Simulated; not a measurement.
Reactions of C8H8O2, SMILES `CC(=O)Oc1ccccc1`.

Program: an electronic-structure code. Geometries: PBE0-D4/def2-TZVP. ΔE: electronic, gas phase. CCSD(T)/CBS adds triple-zeta CCSD(T) − MP2 to the extrapolated MP2 energy (def2 sets, frozen cores). This one scheme is used for every species. Triplets are unrestricted, without spin–orbit coupling. def2 core potentials past Kr. For In outer-core shells are correlated without core-valence functions, which leaves a few kJ/mol of doubt a bond. Each species was taken in one conformer, which may not be the lowest.

(1) Order these by ΔE at CCSD(T)/CBS, lowest first. (Best estimate.)
A. `CC(=O)Oc1ccccc1` + `[CH3][In]([NH2])[OH]` → `C[O][In]([CH3])[NH2]` + `O=COc1ccccc1`
B. `CC(=O)Oc1ccccc1` → `Cc1ccccc1C(=O)O`
C. `CC(=O)Oc1ccccc1` + `FCSS` → `CSSCF` + `O=COc1ccccc1`
D. `CC(=O)Oc1ccccc1` → `Cc1ccc(C(=O)O)cc1`
E. `CC(=O)Oc1ccccc1` + H₂ → `O=COc1ccccc1` + CH₄
F. `CC(=O)Oc1ccccc1` → `COC(=O)c1ccccc1`
G. `CC(=O)Oc1ccccc1` → `O=COc1ccccc1` + `[CH2]` (triplet)

Largest T1 diagnostic: 0.015, for `C[O][In]([CH3])[NH2]`.

Answers

(1) D (-0.61 eV), B (-0.49 eV), E (-0.39 eV), F (-0.06 eV), C (+0.26 eV), A (+0.95 eV), G (+4.83 eV).

Wall times of runs on species here: PBE0-D4/def2-TZVP vibrational analysis (7 runs), 0.15 s to 3.5 min each. They ran on 2 to 4 threads of AMD EPYC 7R13 or Arm Neoverse V2 (where recorded), plus one NVIDIA H100 GPU for 2 of the runs. Some shared hosts and GPUs; development build.
